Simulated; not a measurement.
All-electron atom: Bi2+ in [Hg] 6p1 (the NIST ground configuration). Calculated with a radial shooting solver on a logarithmic mesh with Libxc functionals: Dirac Kohn-Sham, BP86, spin-unpolarised, spherical densities, point nucleus; open shells fill j = l - 1/2 first.

Normalised radial functions P(r) = r R(r) (large component), r in bohr:

| r | 4f7/2 | 6p3/2 |
|---|---|---|
| 0.001353 | 0.0000 | 0.0011 |
| 0.002186 | 0.0000 | 0.0025 |
| 0.003532 | 0.0000 | 0.0060 |
| 0.005754 | 0.0000 | 0.0138 |
| 0.0093 | 0.0001 | 0.0296 |
| 0.01503 | 0.0008 | 0.0573 |
| 0.02448 | 0.0044 | 0.0933 |
| 0.03957 | 0.0220 | 0.1046 |
| 0.06394 | 0.0955 | 0.0295 |
| 0.1042 | 0.3396 | -0.1211 |
| 0.1683 | 0.8646 | -0.0935 |
| 0.272 | 1.4494 | 0.1779 |
| 0.4432 | 1.4303 | 0.0643 |
| 0.7162 | 0.7555 | -0.3302 |
| 1.157 | 0.1849 | -0.0162 |
| 1.886 | 0.0153 | 0.6189 |
| 3.047 | 0.0003 | 0.6022 |
| 4.924 | 0.0000 | 0.1808 |
| 8.022 | 0.0000 | 0.0123 |
| 12.96 | 0.0000 | 0.0001 |

4f7/2: eigenvalue -166.89 eV, 0 radial nodes, <r> = 0.444 bohr, 90 % of the charge inside 0.703 bohr. 6p3/2 (empty): eigenvalue -18.355 eV, 4 radial nodes at r = 0.0707, 0.201, 0.475, 1.17 bohr, <r> = 2.68 bohr, 90 % of the charge inside 3.89 bohr.

Run time: the calculation behind this took 0.19 s (wall time) on one thread (processor not recorded).
